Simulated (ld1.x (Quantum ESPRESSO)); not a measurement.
# Pseudopotential generation for I: RRKJ, PBE, scalar-relativistic.

```json
{"Element": "I", "Generator": "ld1.x (Quantum ESPRESSO) 7.5", "Type": "norm-conserving RRKJ (Kleinman–Bylander form)", "Functional": "PBE", "Relativity": "scalar-relativistic", "Frozen core": "[Kr]", "Valence charge": "17", "Reference configuration": "4d10 5s2 5p5", "Partial waves": "5s (bound): rc 1.65 bohr; 4d (bound): rc 1.50 bohr; 5p (bound): rc 1.60 bohr", "Local potential": "the p channel", "Core correction": "a·sin(br)/r model core, default radius (core density twice the valence density)"}
```

All-electron outer shells of the reference configuration (PBE, scalar-relativistic, ld1.x):

| shell | level (eV) | outermost node (bohr) | outermost maximum (bohr) |
| --- | --- | --- | --- |
| 4s | -180.60 | 0.37 | 0.68 |
| 4p | -127.57 | 0.37 | 0.72 |
| 4d | -50.28 | 0.35 | 0.78 |
| 5s | -17.41 | 0.88 | 1.70 |
| 5p | -7.09 | 0.96 | 2.02 |

(1) Does this generation succeed?

## Answers

(1) No. ld1.x (Quantum ESPRESSO) 7.5 stopped with "compute_phi: phi has nodes before r_c": the RRKJ expansion in Bessel functions gave a pseudo-wave with a node inside its radius. Before that it printed "This function has    1 nodes for 0 < r <    1.657".

Time and hardware: the calculation behind this lasted 0.12 s of wall time on one thread (processor not recorded).
